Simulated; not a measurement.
Isoelectronic series with 71 electrons, each ion in its NIST ground configuration. Calculated with a radial shooting solver on a logarithmic mesh with Libxc functionals: scalar-relativistic Kohn-Sham, PBE, spin-polarised, spherical densities, point nucleus; open shells are filled with parallel spins first (spin-orbit coupling, left out, can overturn this in heavy ions). Total energies (hartree) and orbital eigenvalues (eV) (* marks an orbital that is empty in some or all of the ions):

ion        configuration  E (hartree)   5d down*      5d up    4f down
Lu     [Xe] 4f14 5d1 6s2  -14563.3489    -1.4629    -1.9493    -9.5343
Au8+       [Xe] 4f14 5d3  -18995.0817  -118.7170  -122.0132  -209.7035
Fr16+      [Xe] 4f14 5d3  -24174.9556  -331.7181  -336.0750  -552.7524
Am24+      [Xe] 4f14 5d3  -30174.4396  -622.7821  -628.1106  -1013.487
Lr32+      [Xe] 4f14 5d3  -37101.7891  -989.1826  -995.4624  -1586.610

Time and hardware: 5 timed runs behind this took 0.37 to 0.46 s of wall time each (median 0.38 s), on one thread (processor not recorded).
